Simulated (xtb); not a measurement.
A geometry relaxed with GFN2-xTB (xtb), charge 0, multiplicity 1:

```xyz
8

C      1.3959     0.1630    -0.2225
C      0.1302    -0.1491    -0.1496
C     -1.2240     0.0018     0.3086
O     -0.7890    -1.0188    -0.6009
H      2.0761    -0.4003    -0.8348
H      1.7840     0.9958     0.3332
H     -1.5087    -0.3522     1.2920
H     -1.8645     0.7597    -0.1259
```

Question: Write the SMILES and the bond lengths and angles.

Answer: `C=C1CO1`
Bonded distances (Å): C1–C2 1.306, C1–H5 1.075, C1–H6 1.074, C2–C3 1.438, C2–O4 1.344, C3–O4 1.435, C3–H7 1.083, C3–H8 1.083. Angles (°): C2–C1–H5 121.3, C2–C1–H6 120.5, H5–C1–H6 118.2, C1–C2–C3 154.9, C1–C2–O4 143.1, C3–C2–O4 62.0, C2–C3–O4 55.8, C2–C3–H7 120.2, C2–C3–H8 120.2, O4–C3–H7 115.0, O4–C3–H8 115.0, H7–C3–H8 115.9, C2–O4–C3 62.2.
